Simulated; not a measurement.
Effect of the nuclear size on neutral rutherfordium, [Rn] 5f14 6d2 7s2. All-electron calculation, Dirac Kohn-Sham, PBE, spin-unpolarised, spherical densities, finite nucleus; open shells fill j = l - 1/2 first; Fermi nuclear charge, rms radius 5.95 fm. Program: a radial shooting solver on a logarithmic mesh with Libxc functionals. The rms radius is varied about that value; shifts are against it.

rms radius (fm)  total energy shift (eV)  density at nucleus (e/bohr^3)  1s1/2 shift (meV)  2s1/2 shift (meV)  6s1/2 shift (meV)  6p1/2 shift (meV)  7s1/2 shift (meV)  6d3/2 shift (meV)  7p1/2 (empty) shift (meV)
5.215                               -279                      1.902e+07            -103000             -20000              -75.4              -3.66              -5.12               3.44                       1.10
5.7329                             -84.2                      1.769e+07             -31200              -6020              -22.7              -1.11              -1.54               1.04                      0.330
5.9532                                 0                      1.719e+07              0.000              0.000              0.000              0.000              0.000              0.000                      0.000
6.1616                              80.4                      1.674e+07              29800               5750               21.7               1.06               1.47             -0.992                     -0.315
7.2212                               499                      1.482e+07             185000              35600                134               6.67               9.11              -6.16                      -1.95

Slopes of the eigenvalues against <r^2> in GHz/fm^2, as finite differences over the two radii next to the reference (eigenvalue slopes, not the field-shift constants of lines): 1s1/2 2890000, 2s1/2 558000, 6s1/2 2110, 6p1/2 103, 7s1/2 143, 6d3/2 -96.3, 7p1/2 (empty) -30.6.

Time and hardware: 5 timed runs behind this took 0.33 s of wall time each, on one thread (processor not recorded).
